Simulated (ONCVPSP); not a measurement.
**An all-electron radial function and its pseudo partner (Th)**

Columns: radius, all-electron u(r) and pseudo u(r) of the 6s shell (level -45.96 eV) of thorium in the configuration [Xe] 4f14 5d10 6s2 6p6 6d2 7s2; PBEsol, scalar-relativistic, ONCV scheme, ONCVPSP 4.0.1.

```csv
r (bohr),all-electron,pseudo
0.178,0.0675,0.0256
0.355,0.0813,0.0916
0.533,-0.5338,0.2202
0.710,-0.3179,0.4019
0.888,0.2326,0.6055
1.065,0.6818,0.7841
1.243,0.9213,0.9017
1.420,0.9820,0.9388
1.598,0.9296,0.9003
1.775,0.8198,0.8075
1.953,0.6892,0.6861
2.130,0.5615,0.5611
2.308,0.4462,0.4461
2.485,0.3489,0.3488
2.662,0.2693,0.2692
2.840,0.2055,0.2054
3.018,0.1555,0.1555
3.195,0.1172,0.1172
3.373,0.0877,0.0877
3.550,0.0655,0.0655
3.728,0.0487,0.0487
3.905,0.0361,0.0361
4.083,0.0267,0.0267
4.260,0.0197,0.0197
4.438,0.0145,0.0145
4.615,0.0107,0.0107
```

Q: How many radial nodes do the two functions have?

A: The all-electron 6s function has n − l − 1 = 5 (the table is too coarse to show those close to the nucleus); the pseudo-wave has 0, since the states of the same l below it are removed with the core.

Q: At about which radius was the pseudo-wave matched?

A: 2.55 bohr. The columns agree to 0.0005 from 2.13 bohr on; several derivatives are matched, so the curves merge somewhat inside the radius.

Q: Is the pseudo-wave norm-conserving?

A: Yes: the ONCV scheme keeps the norm inside the radius equal to the all-electron one, which fixes the energy derivative of the logarithmic derivative at the level.

Time and hardware: the ONCVPSP run behind this took 9.8 s of wall time on one thread (processor not recorded).
